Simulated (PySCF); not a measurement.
## AtH3: from structure and modes to constants

All numbers come from PySCF, PBE0, basis At def2-TZVP with ECP60, H def2-TZVP (scalar-relativistic core potentials, no spin–orbit coupling, density fitting).

The singlet minimum has C2v symmetry. Masses (u): At 209.98713, H 1.00782.

```xyz
4
charge 0 multiplicity 1, angstrom
At    0.0000    0.0000   -0.0109
H     0.0000    0.0000    1.6960
H     1.9235    0.0000    0.2875
H    -1.9235    0.0000    0.2875
```

Harmonic wavenumbers (cm⁻¹): 728.0 (b1, ×1), 772.5 (a1, ×1), 992.9 (b2, ×1), 1296.5 (b2, ×1), 1531.0 (a1, ×1), 2094.5 (a1, ×1).

Q: What is the harmonic zero-point energy?

A: Half the sum of all 6 wavenumbers, 7415/2 = 3708 cm⁻¹, which is 44.4 kJ/mol (1 cm⁻¹ = 0.0119627 kJ/mol).

Q: Find the vibrational entropy and heat capacity at 298.15 K.

A: With u = 1.43878 ω/T, each mode gives S = R[u/(eᵘ−1) − ln(1−e⁻ᵘ)] and C = R u² eᵘ/(eᵘ−1)².
```csv
ω (cm⁻¹),u,S (J/(mol K)),C (J/(mol K))
728.0,3.513,1.15,3.25
772.5,3.728,0.97,2.92
992.9,4.791,0.40,1.61
1296.5,6.256,0.12,0.63
1531.0,7.388,0.04,0.28
2094.5,10.107,0.00,0.03
```
The sums over all modes are S = 2.7 and C = 8.7 J/(mol K); the softest mode gives 43 % of the entropy.

Q: Give the standard entropy (298.15 K, 1 bar) by its translational, rotational, vibrational and spin parts, and Cp.

A: Sackur–Tetrode with M = 213.01 u gives 175.7; rotation with symmetry number 2 gives 65.6; vibration 2.7; spin R ln 1 = 0.0. The total is 244.0 J/(mol K), and Cp = 4 R + 8.7 = 42.0 J/(mol K).

Spin–orbit coupling, left out here, can matter for elements this heavy.

Timing: the PySCF run behind this (4 atoms in its input) took 11 s of wall time on 4 threads (processor not recorded).
